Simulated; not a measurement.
Results of a calculation; reference values are marked as such.
At3.75+, configuration [Kr] 4d10 4f14 5s(up 1, down 0.25) 5p6 5d10 6s2 6p2 (fractional occupations, a model configuration).

Level of theory: scalar-relativistic Kohn-Sham, PBEsol, spin-polarised, spherical densities, finite nucleus; open shells are filled with parallel spins first (spin-orbit coupling, left out, can overturn this in heavy ions); Fermi nuclear charge, rms radius 5.5391 fm (a radial shooting solver on a logarithmic mesh with Libxc functionals).

Energy parts (eV):
part                       energy
total                  -621665.30
kinetic                 709628.04
electron-nucleus      -1553618.95
Hartree                 233303.33
exchange-correlation    -10977.73

Orbitals (lengths in bohr, moments of r in powers of bohr; r(90%) holds 90 % of the orbital's charge):
\begin{tabular}{lrrr}
orbital & occ. & eigenvalue (eV) & r(90%) \\ \hline
1s up & 1 & -95875.07 & 0.0281 \\
1s down & 1 & -95874.80 & 0.0281 \\
2s up & 1 & -17423.50 & 0.100 \\
2s down & 1 & -17423.34 & 0.100 \\
2p up & 3 & -14834.78 & 0.0961 \\
2p down & 3 & -14834.61 & 0.0961 \\
3s up & 1 & -4287.957 & 0.244 \\
3s down & 1 & -4287.789 & 0.244 \\
3p up & 3 & -3553.122 & 0.252 \\
3p down & 3 & -3552.949 & 0.252 \\
3d up & 5 & -2835.750 & 0.237 \\
3d down & 5 & -2835.581 & 0.237 \\
4s up & 1 & -1046.565 & 0.520 \\
4s down & 1 & -1046.289 & 0.520 \\
4p up & 3 & -805.7313 & 0.562 \\
4p down & 3 & -805.4271 & 0.562 \\
4d up & 5 & -537.0399 & 0.603 \\
4d down & 5 & -536.6804 & 0.603 \\
4f up & 7 & -242.9904 & 0.656 \\
4f down & 7 & -242.5747 & 0.655 \\
5s up & 1 & -233.1085 & 1.11 \\
5s down & 0.25 & -232.0288 & 1.11 \\
5p up & 3 & -162.7361 & 1.27 \\
5p down & 3 & -161.7683 & 1.27 \\
5d up & 5 & -83.9237 & 1.61 \\
5d down & 5 & -83.0138 & 1.60 \\
6s up & 1 & -58.3707 & 2.53 \\
6s down & 1 & -56.5811 & 2.52 \\
6p up & 2 & -42.1675 & 3.03 \\
6p down & 0 & -40.1131 & 3.05 \\
\end{tabular}

The highest occupied level is 6p up at -42.168 eV. The spin density at the nucleus is 2410 e/bohr^3 (1s 6, 2s 2, 3s 1, 4s -0, 5s 2421, 6s -20). Summed over all electrons, <r^2> = 43.60 bohr^2, which gives a Langevin (diamagnetic) susceptibility term of -34.5 x 10^-6 cm^3/mol. Spin moment in Bohr magnetons: 2.75.

The calculation behind this took 0.39 s of wall time on one thread (processor not recorded).
